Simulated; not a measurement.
Two structures of C$_{2}$H$_{6}$BF, singlet, reached by relaxing down either side of one saddle point (PBE0-D4/def2-TZVP). Energies are electronic, without zero-point energy. Program: an electronic-structure code. Basis: def2-TZVPP and def2-QZVPP. Cores are frozen in the correlated methods. Extrapolation: Hartree–Fock as exp(−7.88 √X), correlation as X^−2.97. First:

```
atom    x (Å)    y (Å)    z (Å)
  B1  -0.2414   0.3970  -0.3053
  C2   0.9989   0.8006   0.5555
  C3  -0.8554  -1.0382  -0.3745
  H4  -0.7276  -1.5977   0.5548
  F5  -0.8213   1.3538  -1.0383
  H6   1.6971  -0.0251   0.7082
  H7   1.5333   1.6639   0.1541
  H8   0.6375   1.0848   1.5530
  H9  -1.9087  -1.0388  -0.6615
 H10  -0.3124  -1.6005  -1.1461
```

Second:

```
10
angstrom
B -1.4071 0.2377 -0.7807
C 1.3057 0.5056 1.0553
C -1.2235 -1.0459 -1.2496
H 0.5459 -0.2048 1.3835
F -1.6085 1.4325 -0.3633
H 2.2491 0.2679 1.5456
H 1.4392 0.4358 -0.0249
H 1.0023 1.5173 1.3230
H -1.9429 -1.5085 -1.9144
H -0.3601 -1.6378 -0.9747
```

Question: Which bonds change from the first to the second?

Answer: C₂H₆BF ([CH3][B]([CH3])[F]) → CH₂BF ([CH2][B][F]) + CH₄; bonds formed: C2–H4; bonds broken: B1–C2, C3–H4.

Question: Give the saddle point's structure and its height above each. (An estimate is asked for; the value comes from the calculation.)

Answer: Computed: 77.20 kcal/mol above the first and 20.49 kcal/mol above the second (CCSD(T) at an estimated basis limit (MP2 extrapolated from triple and quadruple zeta, plus CCSD(T) − MP2 in triple zeta)).
B1  (-0.547, 0.318, -0.367)
C2  (0.902, 0.558, 0.617)
C3  (-0.808, -1.024, -0.798)
H4  (-0.172, -0.285, 0.721)
F5  (-1.242, 1.468, -0.415)
H6  (1.639, -0.242, 0.665)
H7  (1.269, 1.322, -0.074)
H8  (0.767, 1.036, 1.587)
H9  (-1.717, -1.332, -1.307)
H10  (-0.092, -1.820, -0.628)
(Å)

No T1 diagnostic of these runs exceeds 0.013.

Labels in which every atom is bracketed show which atoms are joined, not bond orders.

For scale, one of the runs: CCSD(T)/def2-TZVPP, 208 basis functions, launched by `dft run in.yaml --threads 4 --pin off --events-out ev --progress --plain --max-ram 9574MiB`. The run took 48 s on 4 CPU threads of an Arm Neoverse V1 (shared host), with 3 GiB of host memory at its peak.
